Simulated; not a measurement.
`[OH][Ge]([SiH3])([Cl])[Cl]`. The species carries charge 0 and has multiplicity 1.

Cartesian coordinates in Å:
```
O -0.9886 -0.6748 -1.6712
Ge -0.7798 0.1128 -0.1104
Si 1.4910 -0.0142 0.5868
Cl -1.4646 2.1485 -0.2853
Cl -2.1164 -0.8199 1.2994
H -1.8943 -0.6494 -1.9937
H 1.5745 0.6696 1.8982
H 2.3227 0.6728 -0.4290
H 1.8555 -1.4455 0.7052
```

(1) List the harmonic frequencies (cm⁻¹, unscaled) at PBE0-D4/def2-TZVP. (Estimate.)

(2) Is this a minimum?

(3) Give the ideal-gas thermochemistry at 298.15 K and 1 bar (rigid rotor, harmonic oscillator; point group Cs, symmetry number 1).

(4) And at 400, 500, 600, 800 and 1000 K?

(5) Rotational constants (cm⁻¹)?

Answers

(1) Computed: 79, 83, 100, 149, 154, 199, 249, 346, 421, 425, 519, 521, 728, 853, 924, 930, 931, 2242, 2265, 2266, 3873.

(2) Yes, all 21 modes are real.

(3) Zero-point energy 109.2 kJ/mol; H(298) − E = 135.6 kJ/mol; entropy 402.8 J/(mol·K), of which translation 174.4, rotation 122.3, vibration 106.1; G(298) − E = 15.5 kJ/mol. Modes under 100 cm⁻¹ are hindered rotations or soft bends, so the harmonic entropy is rough.

(4) 
| T (K) | H − E (kJ/mol) | S (J/mol/K) | G − E (kJ/mol) |
| --- | --- | --- | --- |
| 400 | 149.5 | 442.9 | -27.6 |
| 500 | 164.4 | 476.0 | -73.6 |
| 600 | 180.2 | 504.7 | -122.7 |
| 800 | 213.6 | 552.7 | -228.6 |
| 1000 | 248.8 | 592.0 | -343.2 |

(5) 0.05402, 0.04794, 0.03648.

Wall-clock times of runs on this molecule (9 atoms): PBE0-D4/def2-TZVP relaxation, 35 s; PBE0-D4/def2-TZVP vibrational analysis, 3.3 min. They ran on 4 threads of Arm Neoverse V1. The hosts were shared, so the times are rough. The program was a development build.
